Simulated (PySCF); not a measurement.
**Computed structure and properties of ReO3(CH3)**

System: ReO3(CH3) (singlet); start: template (C3v). Method: PySCF 2.14.0, RKS r2SCAN, Re def2-SVP with ECP60, O def2-SVP, C def2-SVP, H def2-SVP; non-relativistic Hamiltonian with scalar-relativistic core potentials where named; density fitting; no spin-orbit coupling.

Input of the relaxation:

```python
mol = gto.M(atom='''
Re     0.01775    -0.01775     0.01775
O      0.87225     0.83675     0.87225
O     -0.83675    -0.87225     0.87225
O      0.87225    -0.87225    -0.83675
C     -1.14505     1.14505    -1.14505
H     -1.77435     0.51565    -1.77435
H     -1.77435     1.77435    -0.51565
H     -0.51565     1.77435    -1.77435''',
    basis={'Re': 'def2-SVP', 'O': 'def2-SVP', 'C': 'def2-SVP', 'H': 'def2-SVP'},
    ecp={'Re': 'def2-SVP'},
    charge=0, spin=0)
mf = dft.RKS(mol, xc='R2SCAN')
mf.grids.atom_grid = (50, 194)
mf = mf.density_fit()  # fitting sets: Re def2-universal-JKFIT, O def2-universal-JKFIT, C def2-universal-JKFIT, H def2-universal-JKFIT
mf.conv_tol = 1e-08; mf.max_cycle = 55
mf.kernel(dm0)  # dm0: converged density of the start geometry
# quasi-Newton relaxation in Cartesian coordinates to a largest gradient under 0.00045 Eh/bohr, steps kept in the point group
```

Run from Python with OMP_NUM_THREADS=2; the lines above give its settings. Where DIIS fails, smearing, a level shift and second-order steps follow.
It took 51 s on 2 threads of Intel(R) Xeon(R) 6975P-C (Granite Rapids), on a shared host, from the converged density of the start.

Course of the relaxation:

```json
{"step": "0", "energy above end (eV)": "7.4730", "largest force component within the symmetry (eV/Å)": "15.304"}
{"step": "1", "energy above end (eV)": "0.4483", "largest force component within the symmetry (eV/Å)": "3.651"}
{"step": "2", "energy above end (eV)": "0.0736", "largest force component within the symmetry (eV/Å)": "1.138"}
{"step": "3", "energy above end (eV)": "0.0074", "largest force component within the symmetry (eV/Å)": "0.250"}
{"step": "4", "energy above end (eV)": "0.0006", "largest force component within the symmetry (eV/Å)": "0.044"}
{"step": "5", "energy above end (eV)": "0.0002", "largest force component within the symmetry (eV/Å)": "0.019"}
{"step": "6", "energy above end (eV)": "0.0000", "largest force component within the symmetry (eV/Å)": "0.008"}
{"step": "7", "energy above end (eV)": "0.0000", "largest force component within the symmetry (eV/Å)": "0.005"}
```

Relaxed geometry (C3v):

```xyz
8

Re    0.0366   -0.0366    0.0366
O     0.9843    1.0250    0.9843
O    -1.0250   -0.9843    0.9843
O     0.9843   -0.9843   -1.0250
C    -1.1591    1.1591   -1.1591
H    -1.7932    0.5187   -1.7932
H    -1.7932    1.7932   -0.5187
H    -0.5187    1.7932   -1.7932
```

```
     contact      Å
  Re1–O2 (O)  1.710
  Re1–O3 (O)  1.710
  Re1–O4 (O)  1.710
Re1–C5 (CH3)  2.071
```

On the finer grid (75, 302):

```json
{
 "HOMO": "-8.43 eV",
 "LUMO": "-3.76 eV",
 "Dipole about the centre of mass": "3.26 D",
 "Set of Mulliken populations of Re1 outside the core potential": "s 2.50, p 6.34, d 4.80, f 0.20",
 "D3(BJ) dispersion energy (not in the energies)": "-0.048 eV"
}
```

```tsv
atom	Mulliken (e)	Löwdin (e)	spin (e)
Re1	1.15	0.34	0.00
O2	-0.35	-0.13	0.00
O3	-0.35	-0.13	0.00
O4	-0.35	-0.13	0.00
C5	-0.50	-0.19	0.00
H6	0.13	0.08	0.00
H7	0.13	0.08	0.00
H8	0.13	0.08	0.00
```

No frequency check is given for this geometry.

Rigid scan of O along the line from its metal:

(distance to O2 (Å), energy (eV)): (1.41, 4.352), (1.51, 1.587), (1.61, 0.328), (1.71, 0.000), (1.81, 0.232), (1.91, 0.783), (2.01, 1.501), (2.16, 2.692)

Taking off one CH3 (charge -1, singlet; the rest: singlet) in vacuum, both parts rigid, costs 15.39 eV; the small basis without counterpoise inflates it. Most of it is the attraction of opposite charges; other ways to part are cheaper, and one spin state was tried for the rest.

Rigid scan of CH3 along the line from its metal:

(distance to C5 (Å), energy (eV)): (1.77, 1.246), (1.87, 0.470), (1.97, 0.100), (2.07, 0.000), (2.17, 0.074), (2.27, 0.260), (2.47, 0.801), (2.77, 1.724), (3.17, 2.820), (3.67, 3.822)

One start shape was tried, so this needn't be the lowest isomer.
